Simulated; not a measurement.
Saddle point of C$_{2}$H$_{11}$AlOSi, closed shell (C₂H₇AlO ([CH3][Al]([CH3])[OH]) + SiH₄ → C₂H₉AlSi ([CH3][Al]([CH3])[SiH3]) + H₂O (still joined by a long Al–O bond); bonds formed: Al1–Si6, O2–H5; bonds broken: H5–Si6; bonds weakened to dative contacts: Al1–O2), PBE0-D4/def2-TZVP structure:

```tsv
atom	x (Å)	y (Å)	z (Å)
Al1	-0.1609	0.0179	0.5267
O2	1.3502	0.9283	1.1317
C3	-1.6960	1.1994	0.2847
C4	-0.2160	-1.8244	1.1510
H5	1.4752	0.6761	-0.0704
Si6	1.1666	-0.0354	-1.8143
H7	1.2914	1.8800	1.2635
H8	-2.4890	0.7119	-0.2899
H9	-1.4423	2.1284	-0.2340
H10	-2.1295	1.4740	1.2535
H11	-0.5802	-1.8667	2.1837
H12	-0.8903	-2.4381	0.5467
H13	0.7702	-2.2956	1.1338
H14	1.3321	1.1506	-2.7036
H15	2.2931	-0.9760	-2.0711
H16	-0.0747	-0.7303	-2.2920
```

Energies are electronic, without zero-point energy. Barriers and step energies count from the start structure reached by relaxing down the imaginary mode; all methods use the PBE0-D4 structures, on which another method's saddle can fall below an end. Program: an electronic-structure code. Basis: def2-TZVPP, with def2-QZVPP for the basis limit. Cores are frozen in the correlated methods. B3LYP uses VWN-RPA correlation. Extrapolation: Hartree–Fock as exp(−7.88 √X), correlation as X^−2.97.

```tsv
method	barrier (kJ/mol)	step energy (kJ/mol)
SPW92	?	44.3
PBE-D4	109.9	55.8
BLYP-D4	138.7	80.6
r2SCAN-D4	?	67.8
B97M-V	141.3	69.7
PBE0-D4	125.5	55.3
B3LYP-D4	148.8	78.1
r2SCAN0-D4	?	65.7
BHLYP-D4	168.8	79.1
CAM-B3LYP-D4	154.8	79.1
wB97X-V	150.1	70.1
wB97M-V	151.4	74.6
B2PLYP	155.2	79.9
PBE-QIDH	143.2	63.2
RPA on PBE	154.2	73.3
HF	214.3	89.5
MP2	155.2	79.2
CCSD	165.2	73.6
CCSD(T)	154.7	71.0
```

**Question.** Fill in the withheld barriers. (An estimate is asked for; the value comes from the calculation.)

**Answer.** By the calculation: SPW92 86.2; r2SCAN0-D4 138.0; r2SCAN-D4 126.9 kJ/mol. Each is the energy of the saddle less that of the start structure, by the same method.

For comparison, the barrier by CCSD(T) at an estimated basis limit (MP2 extrapolated from triple and quadruple zeta, plus CCSD(T) − MP2 in triple zeta) is 153.9 kJ/mol.

No T1 diagnostic of these runs exceeds 0.012.

Labels in which every atom is bracketed show which atoms are joined, not bond orders.

For scale, one of the runs: CCSD(T)/def2-TZVPP, 331 basis functions, launched by `dft run in.yaml --threads 8 --pin off --events-out ev --progress --plain --max-ram 19148MiB`. The run took 3.9 min on 8 CPU threads of an Arm Neoverse V2 (shared host), with 14 GiB of host memory at its peak.
